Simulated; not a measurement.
Basis sets compared for MoCp(NO)2F (C5H5FMoN2O2). Total charge 0; singlet. Geometry PBE-D4/def2-SVP. The program on 2 threads of AMD EPYC 7R13 on a shared host and a share (18 GiB) of an NVIDIA H100 80GB HBM3; times are rough, and most runs start from earlier orbitals.

```xyz
16

Mo    0.3201    0.5580   -0.7309
C     0.9749   -1.1006    0.8671
C    -0.3367   -1.4004    0.3467
C    -1.2219   -0.3586    0.7562
C    -0.4627    0.5913    1.5324
C     0.8810    0.1204    1.5968
H     1.8797   -1.7047    0.7272
H    -0.6071   -2.2821   -0.2483
H    -2.2944   -0.2964    0.5322
H    -0.8509    1.5090    1.9909
H     1.7207    0.6513    2.0616
N    -1.0185    1.5320   -1.5084
O    -2.0489    1.9839   -1.8750
N     0.6077   -0.3930   -2.2665
O     0.6422   -1.2018   -3.1296
F     1.8149    1.7916   -0.6525
```

In the def2 sets Mo takes a core potential; there is no spin–orbit coupling. The restricted singlet is unstable towards broken spin symmetry in Hartree–Fock (as tested in another run); at PBE-D4/def2-SVP, PBE0-D4/def2-SVP, PBE0-D4/def2-TZVP this wasn't settled.

Binding counts from free atoms (Mo septet, C triplet, H doublet, N quartet, O triplet, F doublet) in the same basis, without a counterpoise term.

| level | functions | energy (Eh) | HOMO (eV) | LUMO (eV) | binding per atom (eV) | wall time |
| --- | --- | --- | --- | --- | --- | --- |
| PBE-D4/def2-SVP | 196 | -620.6347 | -5.16 | -3.76 | 5.07 | 5.5 s |
| PBE0-D4/def2-SVP | 196 | -620.5402 | -6.41 | -2.99 | 4.76 | 7 s |

Estimate the rows for PBE-D4/def2-TZVP (with forces), PBE0-D4/def2-TZVP (with forces).


```tsv
level	functions	energy (Eh)	HOMO (eV)	LUMO (eV)	binding per atom (eV)	wall time
PBE-D4/def2-TZVP (with forces)	380	-621.2873	-5.26	-3.84	4.99	3.2 s
PBE0-D4/def2-TZVP (with forces)	380	-621.1942	-6.44	-3.01	4.69	4.3 s
```
